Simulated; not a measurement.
`CO[SiH](S)Cl` + H₂O → `CO[SiH](O)S` + HCl  (formal hydrolysis of the Si–Cl bond)

Program: an electronic-structure code. Geometries: PBE0-D4/def2-TZVP. ΔE: electronic, gas phase. CCSD(T)/CBS is the MP2 limit (def2-TZVPP, def2-QZVPP) plus CCSD(T) − MP2 in def2-TZVPP, frozen cores. This one scheme is used for every species. Functionals use def2-TZVPP. B3LYP here is the variant with VWN-RPA as its local correlation; programs differ in this. Each species was taken in one conformer, which may not be the lowest.

`CO[SiH](S)Cl`:

```xyz
10

C     0.757    1.247    0.638
O     0.877   -0.097    0.215
Si   -0.150   -0.824   -0.816
S    -2.167   -0.762   -0.156
Cl    0.543   -2.735   -0.975
H    -0.225    1.437    1.081
H     0.908    1.938   -0.197
H     1.527    1.429    1.387
H    -0.161   -0.188   -2.151
H    -1.910   -1.444    0.975
```

H₂O:

```xyz
3

O    -0.344   -0.050    0.176
H     0.438   -0.601    0.256
H    -0.094    0.650   -0.431
```

`CO[SiH](O)S`:

Cartesian coordinates in Å:
```
C -0.922 0.502 1.393
O 0.170 -0.165 0.797
Si 0.679 0.099 -0.735
O 1.956 -0.896 -0.947
S -0.801 -0.297 -2.205
H -0.745 1.581 1.454
H -1.845 0.329 0.830
H -1.046 0.112 2.404
H 1.016 1.530 -0.929
H 2.396 -1.184 -0.144
H -0.857 -1.610 -1.918
```

HCl:

```xyz
2

Cl   -0.565    0.032   -0.297
H     0.565   -0.032    0.297
```

| level | ΔE (kcal/mol) | difference from CCSD(T)/CBS |
| --- | --- | --- |
| PBE0-D4 | -0.1 | 0.8 |
| B3LYP-D4 | -1.6 | -0.7 |
| ωB97X-V | -1.6 | -0.7 |
| PBE | -0.3 | 0.6 |
| r2SCAN | -1.4 | -0.5 |
| B3LYP | -2.5 | -1.6 |
| MP2/def2-TZVPP | -1.1 | -0.2 |
| SCS-MP2/def2-TZVPP | -2.0 | -1.1 |
| CCSD/def2-TZVPP | -2.7 | -1.8 |
| MP2/CBS(def2) | 0.3 | 1.2 |
| CCSD(T)/CBS | -0.9 | 0 |

Largest T1 diagnostic among the species: 0.011.

The D4 term adds +0.9 kcal/mol with B3LYP and +0.5 kcal/mol with PBE0; it sums over pairs of atoms, weighted by their polarisabilities, and B3LYP, whose exchange is more repulsive, gets the larger term. In def2-TZVPP, CCSD(T) changes the Hartree–Fock value by +1.5 kcal/mol (the triples alone add +0.4 kcal/mol) and MP2 changes it by +2.7 kcal/mol.

CCSD(T)/CBS has its own doubt, a few kJ/mol and more with outer-core shells, so smaller differences from it don't rank the levels.

Wall-clock times of runs on species here (2 to 11 atoms): CCSD(T)/def2-QZVPP single point (2 runs), 0.95 to 1.4 s each on 2 threads; PBE0-D4/def2-TZVPP single point (4 runs), 0.2 to 6.5 s each on 2 to 4 threads; CCSD(T)/def2-TZVPP single point (4 runs), 0.25 s to 3.3 min each on 2 to 4 threads, plus one NVIDIA H100 GPU for one of the runs; PBE0-D4/def2-TZVP relaxation (4 runs), 0.65 s to 2.1 min each on 2 to 4 threads, plus one NVIDIA H100 GPU for one of the runs. They ran on AMD EPYC 7R13 or Arm Neoverse V1 (where recorded). Some hosts and some GPUs were shared with other jobs. The program was a development build.
